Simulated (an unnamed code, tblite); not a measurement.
Cost and result up the ladder for Ru(C5H4Me)(CO)2(GeH3) (C₈H₁₀GeO₂Ru) (22 atoms). The state is a singlet with charge 0. Geometry: r2SCAN-D4/def2-SVP.

```xyz
22

Ru    0.4478   -0.0071    0.5303
C    -1.2940   -0.7835   -0.7350
C    -1.4533   -2.1745   -1.2610
C    -1.8121   -0.2713    0.4918
C    -1.5076    1.1340    0.5669
C    -0.8086    1.4935   -0.6228
C    -0.6554    0.3160   -1.4186
H    -0.5901   -2.4745   -1.8725
H    -2.3520   -2.2390   -1.8976
H    -1.5661   -2.8999   -0.4429
H    -2.3583   -0.8482    1.2389
H    -1.7827    1.8094    1.3771
H    -0.4531    2.4917   -0.8803
H    -0.1720    0.2619   -2.3948
C     1.7322   -1.2645    0.0855
O     2.5044   -2.0667   -0.2322
C     0.8314   -0.1678    2.3365
O     1.0317   -0.2684    3.4719
Ge    2.2570    1.6771    0.4419
H     1.8059    3.0100    1.0877
H     2.6330    2.0102   -1.0229
H     3.5618    1.2616    1.1522
```

The unnamed code on 4 threads of Arm Neoverse V2 on a shared host; xTB runs through tblite. Times are rough, summed over both states, and most runs start from the orbitals of an earlier one. PBE0-D4/def2-SVP serves as the yardstick here, not as an exact answer. The other state is a doublet.

In the def2 sets Ru takes a core potential; there is no spin–orbit coupling. The xTB rows come from tblite.

Raw xTB energies of ions are shifted by several eV.

```csv
level,functions,vertical IE (eV),difference from PBE0-D4/def2-SVP (eV)
PBE0-D4/def2-SVP,253,8.24,0.00
PBE-D4/def2-SVP,253,8.02,-0.22
GFN2-xTB,68,12.75,4.51
GFN1-xTB,78,13.65,5.41
```

(1) Estimate how long each takes.

Results:

(1) PBE-D4/def2-SVP 15 s; PBE0-D4/def2-SVP 36 s. On shared hardware such times vary by a factor of up to 3.
